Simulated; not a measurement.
Valence configurations of Hs IV (all share [Rn]). Calculated with a radial shooting solver on a logarithmic mesh with Libxc functionals: scalar-relativistic Kohn-Sham, r2SCAN, spin-unpolarised, spherical densities, finite nucleus; meta-GGA in the generalised Kohn-Sham scheme; Fermi nuclear charge, rms radius 5.97 fm (estimated from 0.836 A^(1/3) + 0.57 fm). Energies are relative to 5f14 6d4 7s1; eigenvalues in eV.

valence           E (eV)    e(5f)    e(6d)    e(7p)    e(7s)
5f14 6d4 7s1       0.000  -75.861  -34.115        -  -33.249
5f14 6d3 7s2       0.993  -78.327  -35.672        -  -34.568
5f14 6d4 7p1      11.762  -77.853  -35.623  -22.532        -
5f13 6d5 7s1      44.172  -82.262  -35.809        -  -34.056
5f12 6d6 7s1      93.084  -88.678  -37.455        -  -34.796
5f12 6d6 7p1      105.74  -90.674  -39.039  -23.228        -
5f12 6d4 7s1 7p2  126.54  -97.840  -43.821  -25.723  -39.346
5f12 6d3 7s1 7p3  145.34  -102.35  -46.812  -27.280  -41.421
5f11 6d7 7p1      159.85  -97.112  -40.679  -23.535        -
5f11 6d6 7s1 7p1  164.19  -99.790  -42.401  -24.295  -37.851

NIST lists [Rn] 5f14 6d4 7s1 as the ground configuration; this level of theory agrees among the configurations tried. The energies are those of spherical spin-averaged densities, not of single terms.

Run times: 10 timed runs behind this took 0.17 to 0.19 s of wall time each (median 0.18 s), on one thread (processor not recorded).
